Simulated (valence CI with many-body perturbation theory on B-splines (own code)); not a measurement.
Fm XXIX: E2, M1 decay

Computed by valence CI with perturbative core correlation (CI+MBPT): four valence electrons over a frozen Dirac-Fock core [Xe] 4f14, a basis of 7 s, 7 p, 8 d, 6 f, 4 g, 1 h functions for each j, with the one-electron correlation potential Σ1, the two-electron term Σ2, the three-electron term Σ3, Breit, model QED; selected CI, second order for the rest, scaled by the run's own slope (own B-spline code, finite nucleus).

No measured spectrum was set against this ion. As an estimate, large intervals hold to a few tenths of a per cent, small ones and those within an open d or f shell to about a per cent. Excitations out of the core, of the other parity, are not computed and may begin above about 98.5 eV (a cautious bound); beyond it only levels of the ground parity were kept, without lifetimes.

Lines 51 to 100 of 120 in falling wavelength, among levels below 794100 cm⁻¹, chosen from the decays that carry over 1 % of a level's rate. Wavelengths and rates use the calculated energies. Electric multipoles are in the length gauge, E1 and E2 with the static RPA response of the core. S is in atomic units (e²a₀⁴ for E2 and M2, e²a₀⁶ for E3), for M1 in squared Bohr magnetons. Weak lines are less certain than strong ones. Lines between different terms over intervals too small for the method are left out, as are lines whose strength nearly cancels. The highest levels of a list are the least certain.

Levels are named by their leading jj configuration (3d3/2^4 stands for four electrons in 3d with j = 3/2), which in mixed levels can hold well under half, so a name can repeat and another be missing. Letters in brackets count levels of one name in rising energy.

```tsv
λ vac (nm)	Upper	Lower	Type	A (s⁻¹)	S (a.u.)
65.49	(5d3/2^2 5d5/2^2) J=6	(5d3/2^3 5d5/2) J=4	E2	2.95e+01	4.12e-02
65.48	(5d3/2 5d5/2^3) J=4 [a]	(5d3/2^2 5d5/2^2) J=4 [a]	M1	8.88e+04	8.32e+00
65.31	(5d3/2 5d5/2^3) J=4 [b]	(5d3/2^2 5d5/2^2) J=4 [c]	M1	2.12e+04	1.97e+00
65.11	(5d3/2^2 5d5/2^2) J=2 [b]	(5d3/2^3 5d5/2) J=3	M1	3.19e+02	1.63e-02
64.24	(5d3/2^2 5d5/2^2) J=3 [b]	(5d3/2^3 5d5/2) J=2	M1	1.19e+03	8.18e-02
64.05	(5d5/2^4) J=2	(5d3/2 5d5/2^3) J=3 [b]	M1	1.32e+04	6.44e-01
63.88	(5d3/2 5d5/2^3) J=3 [b]	(5d3/2^2 5d5/2^2) J=2 [b]	M1	1.48e+04	9.99e-01
63.86	(5d3/2 5d5/2^3) J=2 [a]	(5d3/2^2 5d5/2^2) J=3 [b]	M1	3.35e+04	1.61e+00
63.83	(5d3/2 5d5/2^3) J=5	(5d3/2^2 5d5/2^2) J=5	M1	1.92e+04	2.03e+00
63.70	(5d5/2^4) J=4	(5d3/2 5d5/2^3) J=5	M1	2.22e+04	1.91e+00
63.28	(5d3/2 5d5/2^3) J=1 [b]	(5d3/2^2 5d5/2^2) J=2 [c]	M1	2.99e+04	8.42e-01
63.14	(5d3/2 5d5/2^3) J=3 [b]	(5d3/2^2 5d5/2^2) J=4 [b]	M1	1.11e+04	7.23e-01
62.78	(5d3/2 5d5/2^3) J=3 [c]	(5d3/2^2 5d5/2^2) J=2 [c]	M1	2.18e+04	1.40e+00
62.72	(5d3/2 5d5/2^3) J=6	(5d3/2^2 5d5/2^2) J=5	M1	3.25e+04	3.87e+00
62.72	(5d3/2^2 5d5/2^2) J=3 [b]	(5d3/2^3 5d5/2) J=4	M1	2.98e+04	1.91e+00
62.34	(5d3/2^2 5d5/2^2) J=2 [b]	(5d3/2^3 5d5/2) J=2	M1	1.50e+04	6.74e-01
62.17	(5d5/2^4) J=2	(5d3/2 5d5/2^3) J=2 [a]	M1	4.82e+04	2.15e+00
62.00	(5d3/2 5d5/2^3) J=3 [b]	(5d3/2^2 5d5/2^2) J=3 [b]	M1	3.25e+04	2.01e+00
61.88	(5d3/2 5d5/2^3) J=3 [a]	(5d3/2^2 5d5/2^2) J=2 [a]	M1	8.10e+04	4.98e+00
61.59	(5d3/2^2 5d5/2^2) J=4 [b]	(5d3/2^3 5d5/2) J=4	M1	3.30e+02	2.57e-02
61.03	(5d3/2^3 5d5/2) J=2	(5d3/2^4) J=0	E2	1.59e+02	6.02e-02
60.99	(5d3/2 5d5/2^3) J=2 [a]	(5d3/2^2 5d5/2^2) J=1	M1	1.33e+04	5.60e-01
59.45	(5d3/2 5d5/2^3) J=2 [b]	(5d3/2^2 5d5/2^2) J=2 [c]	M1	3.38e+04	1.31e+00
59.11	(5d3/2 5d5/2^3) J=5	(5d3/2^2 5d5/2^2) J=4 [a]	M1	1.16e+04	9.81e-01
58.25	(5d5/2^4) J=4	(5d3/2 5d5/2^3) J=3 [a]	M1	5.73e+04	3.78e+00
58.21	(5d3/2 5d5/2^3) J=1 [a]	(5d3/2^2 5d5/2^2) J=2 [a]	M1	7.14e+04	1.57e+00
58.02	(5d3/2 5d5/2^3) J=1 [a]	(5d3/2^2 5d5/2^2) J=0 [a]	M1	6.44e+04	1.40e+00
57.66	(5d5/2^4) J=4	(5d3/2 5d5/2^3) J=4 [a]	M1	9.09e+04	5.81e+00
55.81	(5d5/2^4) J=0	(5d3/2 5d5/2^3) J=1 [b]	M1	1.59e+05	1.02e+00
55.65	(5d3/2^2 5d5/2^2) J=2 [c]	(5d3/2^3 5d5/2) J=3	M1	5.45e+04	1.74e+00
55.48	(5d5/2^4) J=2	(5d3/2 5d5/2^3) J=1 [a]	M1	6.60e+04	2.09e+00
54.93	(5d3/2 5d5/2^3) J=2 [a]	(5d3/2^2 5d5/2^2) J=3 [a]	M1	2.99e+04	9.19e-01
54.47	(5d3/2 5d5/2^3) J=0	(5d3/2^2 5d5/2^2) J=1	M1	6.48e+04	3.88e-01
54.31	(5d3/2 5d5/2^3) J=1 [b]	(5d3/2^2 5d5/2^2) J=2 [b]	M1	2.24e+03	3.99e-02
53.61	(5d3/2^2 5d5/2^2) J=2 [c]	(5d3/2^3 5d5/2) J=2	M1	1.87e+04	5.34e-01
53.55	(5d3/2 5d5/2^3) J=3 [b]	(5d3/2^2 5d5/2^2) J=3 [a]	M1	9.13e+03	3.64e-01
53.41	(5d3/2 5d5/2^3) J=3 [c]	(5d3/2^2 5d5/2^2) J=4 [b]	M1	3.50e+03	1.38e-01
52.97	(5d3/2 5d5/2^3) J=3 [b]	(5d3/2^2 5d5/2^2) J=4 [a]	M1	1.03e+04	3.98e-01
52.89	(5d3/2^2 5d5/2^2) J=4 [c]	(5d3/2^3 5d5/2) J=3	M1	1.93e+04	9.55e-01
52.51	(5d5/2^4) J=2	(5d3/2 5d5/2^3) J=3 [a]	M1	4.79e+04	1.29e+00
52.14	(5d3/2^2 5d5/2^2) J=2 [b]	(5d3/2^3 5d5/2) J=1	M1	2.48e+03	6.52e-02
51.71	(5d3/2 5d5/2^3) J=4 [b]	(5d3/2^2 5d5/2^2) J=3 [b]	M1	2.25e+04	1.04e+00
51.46	(5d3/2 5d5/2^3) J=2 [b]	(5d3/2^2 5d5/2^2) J=2 [b]	M1	2.16e+03	5.45e-02
51.05	(5d3/2 5d5/2^3) J=3 [b]	(5d3/2^2 5d5/2^2) J=2 [a]	M1	2.00e+03	6.92e-02
50.95	(5d3/2 5d5/2^3) J=1 [b]	(5d3/2^2 5d5/2^2) J=1	M1	1.56e+04	2.30e-01
50.23	(5d3/2 5d5/2^3) J=2 [b]	(5d3/2^2 5d5/2^2) J=3 [b]	M1	6.62e+03	1.56e-01
48.44	(5d3/2 5d5/2^3) J=2 [b]	(5d3/2^2 5d5/2^2) J=1	M1	1.47e+04	3.09e-01
48.00	(5d3/2 5d5/2^3) J=4 [b]	(5d3/2^2 5d5/2^2) J=5	M1	2.78e+04	1.03e+00
46.77	(5d3/2^2 5d5/2^2) J=2 [d]	(5d3/2^3 5d5/2) J=3	M1	1.00e+03	1.90e-02
46.77	(5d3/2^2 5d5/2^2) J=2 [d]	(5d3/2^3 5d5/2) J=3	E2	4.38e+02	4.38e-02
```

Run time: the calculation behind this took 2 min of wall time on one thread of Intel Xeon at 2.3 GHz. The host was shared with other jobs.
